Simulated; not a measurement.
Correlation energies from several functionals, in hartree. Species: Ne3+ [He] 2s2 2p3; He+ 1s1; Au [Xe] 4f14 5d10 6s1. Method: non-relativistic Kohn-Sham, exchange-only B88, spin-polarised, spherical densities, point nucleus; computed with a radial shooting solver on a logarithmic mesh with Libxc functionals. Every spin shell is full or empty, so the densities are truly spherical. Functionals are evaluated on that one density, not self-consistently.

functional,Ne3+,He+,Au
PW92,-0.51003,-0.029382,-8.2017
PBEsol,-0.24080,-0.0083438,-5.4064
LYP,-0.22683,0,-4.2820
AM05,-0.45611,-0.025662,-7.7266
OP (B88),-0.22958,0,-4.1959
TPSS,-0.20424,0,-4.8265
revTPSS,-0.21121,0,-4.8680
r2SCAN,-0.20251,0,-4.8863
B95,-0.23384,0,-5.9782
Tao-Mo,-0.17223,0,-4.7209

Run times: 3 timed runs behind this took 0.08 to 0.42 s of wall time each, on one thread (processor not recorded).
